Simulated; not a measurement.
Reactions of H₅NO₂SiTe, SMILES `N[Si](O)(O)[TeH]`.

Gas-phase electronic energies from the program, PBE0-D4/def2-TZVP geometries. CCSD(T)/CBS is the MP2 limit (def2-TZVPP, def2-QZVPP) plus CCSD(T) − MP2 in def2-TZVPP, frozen cores. This one scheme is used for every species. Double bonds are as drawn, so ΔE can hold a change between cis and trans. Functionals use def2-TZVPP. B3LYP here is the variant with VWN-RPA as its local correlation; programs differ in this. def2 core potentials past Kr. For Ga, Se, Te outer-core shells are correlated without core-valence functions, which leaves a few kJ/mol of doubt a bond. Scalar relativity is left out up to krypton. Each species was taken in one conformer, which may not be the lowest.

```tsv
reaction	B3LYP-D4 (eV)	B2PLYP (eV)	ωB97X-V (eV)	CCSD(T)/CBS(def2) (eV)
`N[Si](O)(O)[TeH]` + `N[SiH2]OCO` → `N[SiH2]O[Si](N)(O)O` + `OC[TeH]`	-0.97	-0.95	-0.87	-0.98
`N[Si](O)(O)[TeH]` + `CNCO` → `CNC[TeH]` + `N[Si](O)(O)O`	-0.81	-0.86	-0.77	-0.88
`N[Si](O)(O)[TeH]` + `C[BH][GaH2]` → `C[B]([GaH2])[TeH]` + `N[SiH](O)O`	-0.15	-0.21	-0.12	-0.25
`N[Si](O)(O)[TeH]` + `NC(F)[SiH3]` → `FC([SiH3])[TeH]` + `N[Si](N)(O)O`	-0.06	-0.08	-0.01	-0.13
`N[Si](O)(O)[TeH]` + `NB1CS1` → `[TeH]B1CS1` + `N[Si](N)(O)O`	0.47	0.40	0.45	0.35
`N[Si](O)(O)[TeH]` + `C/C=N/C` → `C/C=N\C[TeH]` + `N[SiH](O)O`	1.13	1.13	1.17	1.10
`N[Si](O)(O)[TeH]` + `NC=[Se]` → `[Se]=C[TeH]` + `N[Si](N)(O)O`	0.33	0.26	0.42	0.20
`N[Si](O)(O)[TeH]` + `N[SiH](F)P` → `N[SiH](F)[Si](N)(O)O` + `P[TeH]`	0.64	0.70	0.72	0.75
`N[Si](O)(O)[TeH]` + `B1N[SiH2]1` → `[TeH]B1N[SiH2]1` + `N[SiH](O)O`	0.13	0.07	0.14	0.09
`N[Si](O)(O)[TeH]` + `C#CC` → `N[SiH](O)O` + `C#CC[TeH]`	1.10	1.07	1.13	1.09
```

Largest T1 diagnostic: 0.017, for `NC=[Se]`.

Wall times of runs on species here (5 to 15 atoms): PBE0-D4/def2-TZVPP single point (26 runs), 0.75 to 21 s each on 2 to 4 threads, plus one NVIDIA H100 GPU for 2 of the runs; PBE0-D4/def2-TZVP vibrational analysis (22 runs), 21 s to 3.6 min each on 2 to 4 threads. They ran on various AMD EPYC and Arm Neoverse processors (where recorded). Some hosts and some GPUs were shared, so the times are rough. The program was a development build.
